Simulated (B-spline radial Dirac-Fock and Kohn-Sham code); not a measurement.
Method: multi-electron Dirac-Fock with separately optimised hole states, Breit and Lamb-shift corrections added in first order. Computed with a radial atomic solver. Correlation and solid-state effects are left out.

Question: Identify the element and charge state from the binding energies below (tabulated ground configuration; the least bound level is included).

```csv
level,binding energy (eV)
L2,29365.6
M3,6798.8
N1,3154.5
N3,2516.1
N6,1691.2
O2,1355.0
O3,1218.2
```

Answer: No³⁴⁺: Z = 102 with 68 electrons, [Xe] 4f14.

Question: An atom or ion in its tabulated ground configuration has these computed binding energies (the last is its least bound level). Which is it?

```
level  binding energy (eV)
   1s             106185.4
   2s              26346.2
   2p              24221.0
```

Answer: At⁸⁰⁺: Z = 85 with 5 electrons, [He] 2s2 2p1. The hydrogen-like estimate √(E/Ry) = 88.3 for the K level lies 3.3 above Z (screening lowers it, relativity raises it); the outermost level, at 24221.0 eV, fixes the charge.

Question: Identify the element and charge state from the binding energies below (tabulated ground configuration; the least bound level is included).

| level | binding energy (eV) |
| --- | --- |
| L1 | 11665.5 |
| L3 | 9948.0 |
| M2 | 2753.8 |
| M3 | 2497.6 |
| M4 | 2102.2 |
| N5 | 578.6 |
| N6,7 | 375.9 |

Answer: Hf¹⁶⁺: Z = 72 with 56 electrons, [Kr] 4d10 4f10.
